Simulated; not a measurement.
Reaction (ligand exchange at the Si–C bond): `N[Si@H](Cl)/C=C\[Si@@H](N)Cl` + `[NH2][GeH2][OH]` → `[NH2][GeH2][O][SiH](N)Cl` + `C=C[SiH](N)Cl`

Calculated with an electronic-structure code (gas phase, PBE0-D4/def2-TZVP geometries, no zero-point term in ΔE). CBS: MP2 limit from def2 TZ/QZ plus the TZ coupled-cluster correction, frozen cores. For Ge outer-core shells are correlated without core-valence functions, which leaves a few kJ/mol of doubt a bond. Scalar relativity is left out up to krypton. Each species was taken in one conformer, which may not be the lowest.

```csv
species,CCSD(T)/CBS(def2) energy (Eh)
`N[Si@H](Cl)/C=C\[Si@@H](N)Cl`,-1688.21366
`[NH2][GeH2][OH]`,-2209.02804
`[NH2][GeH2][O][SiH](N)Cl`,-3013.94604
`C=C[SiH](N)Cl`,-883.34911
```

Question: Work out ΔE.

Answer: ΔE = (-3013.94604) + (-883.34911) − (-1688.21366) − (-2209.02804) = -0.05345 Eh = -140.3 kJ/mol.

Largest T1 diagnostic among the species: 0.011.

The D4 term adds +6.6 kJ/mol with B3LYP and +4.0 kJ/mol with PBE0; it sums over pairs of atoms, weighted by their polarisabilities, and B3LYP, whose exchange is more repulsive, gets the larger term. From PBE to PBE0 (25 % exact exchange), in def2-TZVPP and without D4, ΔE moves by −7.9 kJ/mol.

B3LYP here is the variant with VWN-RPA as its local correlation; programs differ in this.

Wall times of runs on species here: PBE0-D4/def2-TZVP vibrational analysis (3 runs), 89 s to 3.2 min each. They ran on 2 to 4 threads of Arm Neoverse V1 (where recorded), plus one NVIDIA H100 GPU for one of the runs. Some shared hosts and GPUs; development build.
